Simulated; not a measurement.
Species: Md3+. Configuration: [Xe] 4f14 5d10 5f12 6s1.5 6p6 7s0.5 (fractional occupations, a model configuration).

Calculated with a radial shooting solver on a logarithmic mesh with Libxc functionals: Dirac Kohn-Sham, exchange-only PBE, spin-unpolarised, spherical densities, point nucleus; open shells fill j = l - 1/2 first.

Energy parts (eV):
| part | energy |
|---|---|
| total | -975494.95 |
| kinetic | 1275729.12 |
| electron-nucleus | -2591260.97 |
| Hartree | 355417.04 |
| exchange | -15380.14 |

Orbitals (lengths in bohr, moments of r in powers of bohr; <r^-3> diverges for s and p1/2; r(90%) holds 90 % of the orbital's charge):
\begin{tabular}{lrrrrrr}
orbital & occ. & eigenvalue (eV) & r(90%) & <r^-3> & <r^2> & <r> \\ \hline
1s1/2 & 2 & -146276.9 & 0.0221 & - & 0.0001977 & 0.01177 \\
2s1/2 & 2 & -28363.16 & 0.0775 & - & 0.002867 & 0.04852 \\
2p1/2 & 2 & -27409.66 & 0.0665 & - & 0.001932 & 0.03875 \\
2p3/2 & 4 & -21239.30 & 0.0819 & 49880 & 0.003089 & 0.05031 \\
3s1/2 & 2 & -7386.182 & 0.188 & - & 0.01867 & 0.1271 \\
3p1/2 & 2 & -6956.878 & 0.181 & - & 0.01662 & 0.1188 \\
3p3/2 & 4 & -5500.340 & 0.209 & 12900 & 0.02264 & 0.1395 \\
3d3/2 & 4 & -4854.716 & 0.186 & 2317 & 0.01678 & 0.1196 \\
3d5/2 & 6 & -4577.754 & 0.194 & 1678 & 0.01835 & 0.1255 \\
4s1/2 & 2 & -2001.549 & 0.393 & - & 0.08502 & 0.2741 \\
4p1/2 & 2 & -1803.774 & 0.393 & - & 0.08390 & 0.2712 \\
4p3/2 & 4 & -1406.572 & 0.448 & 3583 & 0.1094 & 0.3104 \\
4d3/2 & 4 & -1103.055 & 0.449 & 616.7 & 0.1063 & 0.3037 \\
4d5/2 & 6 & -1033.134 & 0.464 & 432.9 & 0.1140 & 0.3149 \\
4f5/2 & 6 & -633.1184 & 0.456 & 112.8 & 0.1025 & 0.2971 \\
4f7/2 & 8 & -613.5792 & 0.463 & 104.2 & 0.1060 & 0.3024 \\
5s1/2 & 2 & -485.8548 & 0.783 & - & 0.3456 & 0.5558 \\
5p1/2 & 2 & -404.1278 & 0.813 & - & 0.3681 & 0.5722 \\
5p3/2 & 4 & -300.2739 & 0.929 & 930.5 & 0.4807 & 0.6543 \\
5d3/2 & 4 & -182.8226 & 1.03 & 138.0 & 0.5773 & 0.7130 \\
5d5/2 & 6 & -167.5252 & 1.08 & 94.84 & 0.6230 & 0.7406 \\
6s1/2 & 1.5 & -92.8626 & 1.72 & - & 1.641 & 1.212 \\
6p1/2 & 2 & -68.0147 & 1.92 & - & 2.013 & 1.339 \\
6p3/2 & 4 & -51.0311 & 2.29 & 142.2 & 2.837 & 1.589 \\
5f5/2 & 6 & -38.2566 & 1.60 & 13.94 & 1.236 & 1.013 \\
5f7/2 & 6 & -35.9628 & 1.65 & 12.46 & 1.316 & 1.043 \\
7s1/2 & 0.5 & -25.4624 & 4.10 & - & 9.318 & 2.898 \\
6d3/2 & 0 & -24.9179 & 3.32 & 11.15 & 5.651 & 2.224 \\
6d5/2 & 0 & -23.7154 & 3.48 & 7.380 & 6.200 & 2.332 \\
7p1/2 & 0 & -19.9775 & 4.74 & - & 12.42 & 3.344 \\
7p3/2 & 0 & -17.3763 & 5.34 & 24.01 & 15.93 & 3.790 \\
\end{tabular}

The highest occupied level is 7s1/2 at -25.462 eV. Summed over all electrons, <r^2> = 50.91 bohr^2, which gives a Langevin (diamagnetic) susceptibility term of -40.3 x 10^-6 cm^3/mol.

Run time: the calculation behind this took 0.21 s (wall time) on one thread (processor not recorded).
